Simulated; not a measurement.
Two isomers of C2H5BOSi: A = `BC1=C[SiH2]O1`, B = `OB1C=C1[SiH3]`.

Program: an electronic-structure code. Geometries: PBE0-D4/def2-TZVP. ΔE: electronic, gas phase. CCSD(T)/CBS is the MP2 limit (def2-TZVPP, def2-QZVPP) plus CCSD(T) − MP2 in def2-TZVPP, frozen cores. DFT in def2-TZVPP. One conformer a species, not always the lowest.

A:

```xyz
10

B     0.3285    1.9632   -0.1985
C     0.1335    0.4437   -0.0198
C    -0.9341   -0.3327   -0.3383
Si    0.0940   -1.7036    0.3327
O     1.1277   -0.3754    0.5421
H     1.3382    2.5007    0.1373
H    -0.5699    2.5801   -0.6857
H    -1.8607   -0.0118   -0.7859
H     0.6393   -2.7221   -0.5970
H    -0.2965   -2.3420    1.6130
```

B:

```xyz
10

O    -1.558    1.010    2.065
B    -1.081    0.736    0.831
C    -1.136    0.860   -0.623
C    -0.128    0.099   -0.118
Si    1.304   -0.905   -0.716
H    -1.048    0.598    2.766
H    -1.456    1.149   -1.617
H     1.378   -0.920   -2.201
H     2.560   -0.329   -0.169
H     1.164   -2.298   -0.218
```

Which isomer does CCSD(T)/CBS put lower? Give the gap. (Best estimate.)

The calculation gave: B, by 19.1 kcal/mol.

Give E(B) − E(A) in kcal/mol with HF/def2-TZVPP, CCSD(T)/def2-TZVPP, CCSD(T)/def2-SVP, r2SCAN-D4, ωB97M-V, LDA (SPW92), PBE-D4. (Best estimate.)

The calculation gave: HF/def2-TZVPP -21.6, CCSD(T)/def2-TZVPP -19.2, CCSD(T)/def2-SVP -27.1, r2SCAN-D4 -20.5, ωB97M-V -20.9, LDA (SPW92) -20.8, PBE-D4 -20.5. None reverses the order clearly.

Does the order hold for the free energy at 298.15 K (harmonic terms from PBE0-D4)? (Estimate.)

Computed: Yes: G(B) − G(A) = -19.2 kcal/mol, for one conformer each.

Largest T1 diagnostic: 0.014.

From BLYP to BHLYP (50 % exact exchange), in def2-TZVPP and without D4, E(B) − E(A) moves by −1.1 kcal/mol. Leaving LDA and LC-ωPBE aside and taking each functional with its dispersion term where it has one, the values, not all of them listed here, spread over 3.6 kcal/mol, from B97M-V to BLYP-D4.

Wall-clock times of runs on species here (10 atoms): BLYP-D4/def2-TZVPP single point (2 runs), 1.4 to 3.5 s each; LC-wPBE/def2-TZVPP single point (2 runs), 1.6 to 4.1 s each; CCSD(T)/def2-SVP single point (2 runs), 2.6 to 6.5 s each; wB97M-V/def2-TZVPP single point (2 runs), 6 to 18 s each; PBE0-D4/def2-TZVP relaxation (2 runs), 16 to 32 s each; CCSD(T)/def2-TZVPP single point (2 runs), 2.2 to 9.5 min each. They ran on 2 threads of AMD EPYC 9R45 or Arm Neoverse V2. The hosts were shared, so the times are rough. The program was a development build.
